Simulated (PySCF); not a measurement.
Computed shifts of a molecule C₄H₇BFN, HF/pcSseg-1 (PySCF), GIAO, gas phase, equivalent atoms averaged, in ppm (number of nuclei): ¹³C: 231.6 (1), 60.2 (1), 28.7 (1), 15.3 (1). ¹⁵N: 518.8 (1). ¹⁹F: -83.4 (1). ¹H: 4.08 (1), 3.95 (1), 3.03 (1), 2.81 (1), 1.52 (3). References: ¹³C against TMS (σ = 192.6 ppm); ¹⁵N against NH3 (σ = 267.3 ppm); ¹¹B against BF3 (σ = 102.7 ppm); ¹⁹F against CFCl3 (σ = 238.5 ppm); ¹H against TMS (σ = 31.99 ppm), references at their B3LYP-D3(BJ)/def2-TZVP geometries, non-relativistic. Geometry optimised at r2SCAN-D4/def2-SVP. Other conformers were not sampled.

Q: Which structure fits?
A) C[C@@H]1N=CB1CF
B) CCC1=NCB1F
C) CC#CB(F)NC
D) CC1=C[C@@H](F)B1N

A: B, CCC1=NCB1F
